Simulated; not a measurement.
Input (r2SCAN0/def2-TZVPD):

Input:
```yaml
crystal:
  periodic: [false, false, false]
  atoms:
    - {symbol: C, position_ang: [-1.11056998, 0.02553653, -0.04779558]}
    - {symbol: Si, position_ang: [0.64940984, -0.11713465, 0.02966460]}
    - {symbol: H, position_ang: [-1.69010245, 0.94834355, -0.08800704]}
    - {symbol: H, position_ang: [-1.74251990, -0.86510146, -0.05979506]}
    - {symbol: H, position_ang: [1.00430453, 1.40342380, 0.01927110]}
basis:
  gaussian:
    orbitals: def2-TZVPD
hamiltonian:
  xc: {name: r2SCAN0}
total_charge: -1
output: {forces: true}
```

End of the output:

```
WARN dft: RAYON_NUM_THREADS=1 ignored (pool sized by the plan → 1); use --threads N
Functional definition: r2SCAN0
integrals: 0.03 GiB planned
623 factors; their error is unknown
mean field: 0.30 GiB planned
mean field evaluation 1: about -8959.7689 eV, gradient 2.3e1 eV
mean field evaluation 2: about -8956.8840 eV, gradient 3.7e1 eV
mean field evaluation 4: about -8961.1412 eV, gradient 1.0e0 eV
mean field evaluation 8: about -8961.1468 eV, gradient 3.7e-2 eV
mean field -8961.14682673 eV, -329.3160717989 hartree, gradient 6.5e-5 eV, S^2 0.000000; 0 other end points of the search recorded, 0 dependent functions left out
the calculation of the forces begins
reference -8961.14683716 eV, -329.3160721822 hartree; 12, 12 occupied and 95, 95 virtual orbitals, 623 factors
Total energy: -8961.14683716 eV, -329.3160721822 hartree
Atom 0 at    -1.110570     0.025537    -0.047796 Å, force     0.187147    -0.068458     0.009131 eV/Å
Atom 1 at     0.649410    -0.117135     0.029665 Å, force    -0.317528     0.155524    -0.016154 eV/Å
Atom 2 at    -1.690102     0.948344    -0.088007 Å, force     0.076173    -0.063253     0.004311 eV/Å
Atom 3 at    -1.742520    -0.865101    -0.059795 Å, force     0.077591     0.089465     0.001807 eV/Å
Atom 4 at     1.004305     1.403424     0.019271 Å, force    -0.023383    -0.113278     0.000905 eV/Å
Dipole moment:    -0.285138     0.105005    -0.013924 e Å
```
